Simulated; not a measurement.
Reactions of C₂H₆OSeSi, SMILES `C[Si]1([SeH])CO1`.

Gas-phase electronic energies from the program, PBE0-D4/def2-TZVP geometries. CCSD(T)/CBS is the MP2 limit (def2-TZVPP, def2-QZVPP) plus CCSD(T) − MP2 in def2-TZVPP, frozen cores. This one scheme is used for every species. DFT in def2-TZVPP. Elements past krypton have def2 core potentials. For Ge, Sb, Se outer-core shells are correlated without core-valence functions, which leaves a few kJ/mol of doubt a bond. Scalar relativity is left out up to krypton. One conformer a species, not always the lowest.

| reaction | PBE0-D4 (kJ/mol) | PBE-D4 (kJ/mol) | CCSD/CBS(def2) (kJ/mol) | HF/CBS(def2) (kJ/mol) | CCSD(T)/CBS(def2) (kJ/mol) |
| --- | --- | --- | --- | --- | --- |
| `C[Si]1([SeH])CO1` + PH₃ → `P[SeH]` + `C[SiH]1CO1` | 57 | 55 | 59 | 51 | 60 |
| `C[Si]1([SeH])CO1` + `[CH3][Al]([OH])[SH]` → `C[Si]1(S)CO1` + `[CH3][Al]([OH])[SeH]` | -4 | -3 | -3 | -6 | -3 |
| `C[Si]1([SeH])CO1` + `[F][SbH][SH]` → `[F][SbH][SeH]` + `C[Si]1(S)CO1` | -15 | -14 | -14 | -17 | -14 |
| `C[Si]1([SeH])CO1` + `[OH][GeH3]` → `C[SiH]1CO1` + `[OH][GeH2][SeH]` | 4 | 4 | 5 | -2 | 6 |

Largest T1 diagnostic: 0.014, for `[F][SbH][SH]`.

Wall times of runs on species here (4 to 11 atoms): PBE-D4/def2-TZVPP single point (11 runs), 0.4 to 14 s each; CCSD(T)/def2-TZVPP single point (11 runs), 1 s to 7 min each. They ran on 2 to 4 threads of various AMD EPYC, Arm Neoverse and Intel Xeon processors (where recorded). Some hosts were shared, and the program was a development build.
